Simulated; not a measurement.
Reaction (formal exchange of groups at a B–Si bond): `OB[SiH2][AlH2]` + `CNN` → `CNBO` + `N[SiH2][AlH2]`

Computed with an electronic-structure code on PBE0-D4/def2-TZVP structures; ΔE is electronic, products minus reactants. CCSD(T)/CBS is the MP2 limit (def2-TZVPP, def2-QZVPP) plus CCSD(T) − MP2 in def2-TZVPP, frozen cores. Functionals use def2-TZVPP. HSE06 is defined as in plane-wave codes. One conformer a species, not always the lowest.

`OB[SiH2][AlH2]`:

Z-matrix (Å, degrees):
```
Si
B 1 2.020
Al 1 2.453 2 107.9
H 1 1.495 2 109.0 3 -117.0
H 1 1.491 2 112.6 3 122.8
O 2 1.353 1 119.4 3 -93.8
H 2 1.206 1 121.3 3 83.0
H 3 1.590 1 121.6 2 108.6
H 3 1.591 1 120.0 2 -69.4
H 6 0.962 2 113.5 1 177.9
```

`CNN`:

Cartesian coordinates in Å:
```
C -0.860 -0.291 -0.589
N 0.351 0.443 -0.303
N 0.631 0.417 1.081
H -0.835 -1.342 -0.260
H -1.036 -0.273 -1.668
H -1.698 0.197 -0.090
H 1.120 0.059 -0.844
H 1.123 -0.427 1.363
H 1.204 1.217 1.310
```

`CNBO`:

Cartesian coordinates in Å:
```
C 0.389 -0.668 -1.267
N 0.218 0.375 -0.289
B -0.365 0.238 0.971
O -0.450 1.343 1.782
H 1.444 -0.833 -1.510
H -0.010 -1.601 -0.867
H -0.142 -0.449 -2.199
H 0.559 1.283 -0.565
H -0.780 -0.835 1.323
H -0.863 1.148 2.623
```

`N[SiH2][AlH2]`:

Z-matrix (Å, degrees):
```
Si
Al 1 2.457
N 1 1.731 2 109.3
H 1 1.503 2 109.4 3 -126.4
H 1 1.493 2 111.4 3 118.8
H 2 1.590 1 121.3 3 -164.1
H 2 1.593 1 120.4 3 16.9
H 3 1.008 1 120.2 2 178.6
H 3 1.007 1 119.2 2 -39.1
```

| level | ΔE (eV) | difference from CCSD(T)/CBS |
| --- | --- | --- |
| PBE-D4 | -3.17 | 0.28 |
| r2SCAN-D4 | -3.38 | 0.07 |
| B97M-V | -3.36 | 0.09 |
| r2SCANh-D4 | -3.41 | 0.04 |
| HSE06-D4 | -3.29 | 0.16 |
| ωB97M-V | -3.44 | 0.01 |
| PBE0 | -3.29 | 0.16 |
| r2SCAN0 | -3.45 | 0.00 |
| HSE06 | -3.29 | 0.16 |
| CAM-B3LYP | -3.48 | -0.03 |
| RPA@PBE/def2-TZVPP | -3.28 | 0.17 |
| MP2/def2-SVP | -3.42 | 0.03 |
| MP2/def2-TZVPP | -3.57 | -0.12 |
| HF/def2-QZVPP | -3.61 | -0.16 |
| MP2/CBS(def2) | -3.61 | -0.16 |
| CCSD/CBS(def2) | -3.48 | -0.03 |
| CCSD(T)/CBS | -3.45 | 0 |

Largest T1 diagnostic among the species: 0.015.

From BLYP to BHLYP (50 % exact exchange), in def2-TZVPP and without D4, ΔE moves by −0.24 eV. At CCSD(T), def2-SVP lies +0.20 eV from the extrapolated value and def2-TZVPP +0.04 eV.

CCSD(T)/CBS has its own doubt, a few kJ/mol and more with outer-core shells, so smaller differences from it don't rank the levels.

Wall times of runs on species here (9 to 10 atoms): CCSD(T)/def2-SVP single point (4 runs), 1.4 to 1.9 s each; PBE0-D4/def2-TZVPP single point (4 runs), 1.1 to 2.2 s each; r2SCANh-D4/def2-TZVPP single point (4 runs), 1.6 to 3.9 s each; wB97M-V/def2-TZVPP single point (4 runs), 3.6 to 10 s each; PBE0-D4/def2-TZVP relaxation (4 runs), 7.5 to 30 s each; PBE0-D4/def2-TZVP vibrational analysis (4 runs), 44 to 69 s each. They ran on 2 threads of AMD EPYC 7B13 or AMD EPYC 9B45 (where recorded). Some hosts were shared, and the program was a development build.
